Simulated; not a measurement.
Results of a calculation; reference values are marked as such.
Cd2+, 46 electrons, occupied as [Ar] 3d10 4s2 4p4 4d10 5s2 (not the ground configuration).

Level of theory: scalar-relativistic Kohn-Sham, exchange-only LDA, spin-unpolarised, spherical densities, point nucleus (a radial shooting solver on a logarithmic mesh with Libxc functionals).

Energy parts (eV):
total: -151815.646
kinetic: 158031.501
electron-nucleus: -365945.714
Hartree: 59997.959
exchange: -3899.393

Orbitals (lengths in bohr, moments of r in powers of bohr; r(90%) holds 90 % of the orbital's charge):
[
 {"orbital": "1s", "occ.": "2", "eigenvalue (eV)": "-26529.26", "<r^4>": "4.077e-06", "<r^2>": "0.001252", "r(90%)": "0.0546"},
 {"orbital": "2s", "occ.": "2", "eigenvalue (eV)": "-3968.149", "<r^4>": "0.0007195", "<r^2>": "0.02047", "r(90%)": "0.204"},
 {"orbital": "2p", "occ.": "6", "eigenvalue (eV)": "-3566.572", "<r^4>": "0.0005154", "<r^2>": "0.01612", "r(90%)": "0.187"},
 {"orbital": "3s", "occ.": "2", "eigenvalue (eV)": "-766.4477", "<r^4>": "0.03319", "<r^2>": "0.1473", "r(90%)": "0.528"},
 {"orbital": "3p", "occ.": "6", "eigenvalue (eV)": "-634.6493", "<r^4>": "0.03529", "<r^2>": "0.1483", "r(90%)": "0.538"},
 {"orbital": "3d", "occ.": "10", "eigenvalue (eV)": "-427.6313", "<r^4>": "0.03310", "<r^2>": "0.1333", "r(90%)": "0.529"},
 {"orbital": "4s", "occ.": "2", "eigenvalue (eV)": "-136.6023", "<r^4>": "1.082", "<r^2>": "0.8521", "r(90%)": "1.26"},
 {"orbital": "4p", "occ.": "4", "eigenvalue (eV)": "-97.0566", "<r^4>": "1.579", "<r^2>": "1.009", "r(90%)": "1.38"},
 {"orbital": "4d", "occ.": "10", "eigenvalue (eV)": "-39.5994", "<r^4>": "4.628", "<r^2>": "1.603", "r(90%)": "1.80"},
 {"orbital": "4f", "occ.": "0", "eigenvalue (eV)": "-4.0276", "<r^4>": "4289", "<r^2>": "50.60", "r(90%)": "10.2"},
 {"orbital": "5s", "occ.": "2", "eigenvalue (eV)": "-24.3548", "<r^4>": "53.51", "<r^2>": "5.980", "r(90%)": "3.34"},
 {"orbital": "5p", "occ.": "0", "eigenvalue (eV)": "-16.6204", "<r^4>": "114.3", "<r^2>": "8.648", "r(90%)": "4.05"},
 {"orbital": "5d", "occ.": "0", "eigenvalue (eV)": "-7.8435", "<r^4>": "685.9", "<r^2>": "20.89", "r(90%)": "6.36"},
 {"orbital": "6s", "occ.": "0", "eigenvalue (eV)": "-8.2318", "<r^4>": "1380", "<r^2>": "31.19", "r(90%)": "7.51"}
]

The highest occupied level is 5s at -24.355 eV. Summed over all electrons, <r^2> = 36.39 bohr^2, which gives a Langevin (diamagnetic) susceptibility term of -28.8 x 10^-6 cm^3/mol.

Run time: the run behind this took 0.13 s (wall time) on one thread (processor not recorded).
